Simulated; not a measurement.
Problem. Fr64+, configuration [Ar] 3d5 (the NIST ground configuration). Calculated with a radial shooting solver on a logarithmic mesh with Libxc functionals: scalar-relativistic Kohn-Sham, PBE, spin-polarised, spherical densities, finite nucleus; open shells are filled with parallel spins first (spin-orbit coupling, left out, can overturn this in heavy ions); Fermi nuclear charge, rms radius 5.6951 fm. Some entries of the table are withheld. Estimate them.

orbital  occ.  eigenvalue (hartree)  r(max) (bohr)  <r> (bohr)
1s up       1             -3893.452       0.008955     0.01480
1s down     1             -3893.439       0.008955     0.01480
2s up       1             -848.0464        0.05243     0.06195
2s down     1             -846.9812        0.05239     0.06189
2p up       3             -743.4091        0.04414     0.05686
2p down     3             -742.5213        0.04410     0.05679
3s up       1             -319.0867         0.1447      0.1541
3s down     1             -317.8009         0.1449      0.1544
3p up       3             -289.0302         0.1450      0.1551
3p down     3             -287.7618         0.1451      0.1554
3d up       5             -264.1670         0.1167      0.1388
3d down     0             -262.5593         0.1169      0.1391
4s up       0             -163.8061         0.2962         (1)
4s down     0             -163.3413         0.2968         (2)
4p up       0             -152.0073            (3)      0.3035
4p down     0             -151.5549            (4)      0.3041

Solution. 
(1) 4s up <r> (bohr): 0.2957
(2) 4s down <r> (bohr): 0.2963
(3) 4p up r(max) (bohr): 0.3051
(4) 4p down r(max) (bohr): 0.3058

Cost: the calculation behind this took 0.1 s of wall time on one thread (processor not recorded).
